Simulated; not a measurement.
All-electron atom: the lithium ion Li2+ in 7f1 (not the ground configuration).

Calculated with a radial shooting solver on a logarithmic mesh with Libxc functionals: scalar-relativistic Kohn-Sham, SCAN, spin-polarised, spherical densities, finite nucleus; open shells are filled with parallel spins first; meta-GGA in the generalised Kohn-Sham scheme; Fermi nuclear charge, rms radius 2.444 fm.

Energy parts (eV):
| part | energy |
|---|---|
| total | -2.562 |
| kinetic | 2.509 |
| electron-nucleus | -5.006 |
| Hartree | 0.542 |
| exchange-correlation | -0.608 |

Orbitals (lengths in bohr, moments of r in powers of bohr; <r^-3> diverges for s and p1/2; r(90%) holds 90 % of the orbital's charge):
orbital  occ.  eigenvalue (eV)  <r^2>  r(90%)    <r^-3>
7f up       1          -2.2178  567.0    30.7  0.001901

The highest occupied level is 7f up at -2.218 eV. Spin moment in Bohr magnetons: 1. Summed over all electrons, <r^2> = 567.0 bohr^2, which gives a Langevin (diamagnetic) susceptibility term of -449 x 10^-6 cm^3/mol.

The calculation behind this took 0.03 s of wall time on one thread (processor not recorded).
